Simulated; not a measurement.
Correlation energies from several functionals, in hartree. Species: At56+ [Ar] 3d10 4s1; Pd [Kr] 4d10; Am [Rn] 5f7 7s2; Yb+ [Xe] 4f14 6s1; Be3+ 1s1. Calculated with a radial shooting solver on a logarithmic mesh with Libxc functionals: non-relativistic Kohn-Sham, exchange-only LDA, spin-polarised, spherical densities, point nucleus. Every spin shell is full or empty, so the densities are truly spherical. Functionals are evaluated on that one density, not self-consistently.

[
 {"functional": "PW92", "At56+": "-3.8182", "Pd": "-4.3376", "Am": "-10.013", "Yb+": "-7.0683", "Be3+": "-0.037584"},
 {"functional": "VWN5", "At56+": "-3.8296", "Pd": "-4.3566", "Am": "-10.053", "Yb+": "-7.0981", "Be3+": "-0.037517"},
 {"functional": "PZ", "At56+": "-3.8318", "Pd": "-4.3355", "Am": "-10.017", "Yb+": "-7.0714", "Be3+": "-0.037742"},
 {"functional": "Chachiyo", "At56+": "-3.7966", "Pd": "-4.2783", "Am": "-9.9019", "Yb+": "-6.9874", "Be3+": "-0.037188"},
 {"functional": "PBE", "At56+": "-1.6987", "Pd": "-2.4092", "Am": "-5.9678", "Yb+": "-4.1014", "Be3+": "-0.0061929"},
 {"functional": "TPSS", "At56+": "-1.7009", "Pd": "-2.4110", "Am": "-5.9657", "Yb+": "-4.0993", "Be3+": "0"},
 {"functional": "revTPSS", "At56+": "-1.7114", "Pd": "-2.4420", "Am": "-6.0141", "Yb+": "-4.1361", "Be3+": "0"},
 {"functional": "r2SCAN", "At56+": "-1.7138", "Pd": "-2.4311", "Am": "-6.0520", "Yb+": "-4.1857", "Be3+": "0"},
 {"functional": "Tao-Mo", "At56+": "-1.6413", "Pd": "-2.3244", "Am": "-5.8514", "Yb+": "-4.0038", "Be3+": "0"}
]

Timing: 5 timed runs behind this took 0.09 to 0.52 s of wall time each (median 0.33 s), on one thread (processor not recorded).
